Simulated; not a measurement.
```yaml
crystal:
  periodic: [false, false, false]
  atoms:
    - {symbol: O, position_ang: [1.724788, 1.050904, -0.672459]}
    - {symbol: B, position_ang: [0.636266, 0.603676, 0.026270]}
    - {symbol: C, position_ang: [0.440821, -0.994948, 0.072440]}
    - {symbol: C, position_ang: [-0.917969, -1.523826, -0.485314]}
    - {symbol: Zn, position_ang: [-1.777450, 0.207935, -0.094591]}
    - {symbol: C, position_ang: [-0.464119, 1.539803, 0.611773]}
    - {symbol: H, position_ang: [1.800078, 2.008244, -0.649442]}
    - {symbol: H, position_ang: [1.284811, -1.474044, -0.436988]}
    - {symbol: H, position_ang: [0.506199, -1.285084, 1.130527]}
    - {symbol: H, position_ang: [-0.865287, -1.713702, -1.558777]}
    - {symbol: H, position_ang: [-1.274530, -2.424664, 0.009809]}
    - {symbol: H, position_ang: [-0.632381, 1.407880, 1.687576]}
    - {symbol: H, position_ang: [-0.461227, 2.597827, 0.359176]}
basis:
  gaussian: {orbitals: cc-pVDZ}
magnetization: {spin_polarized: true, initial_magnetization: 1}
hamiltonian: {xc: {name: B2GP-PLYP}}
```

```sh
$ dft run in.yaml --threads 2 --pin off --events-out ev --progress --plain --max-ram 32768MiB --backend cpu
```

It prints (some lines left out):

```
Error: a molecule whose nuclei and cores have a total charge of 68 cannot have a net charge of 0 together with 1 unpaired electrons
```

(1) What is wrong with this run?

## Answers

(1) The number of unpaired electrons doesn't fit the electron count. The input was rejected before any iteration.
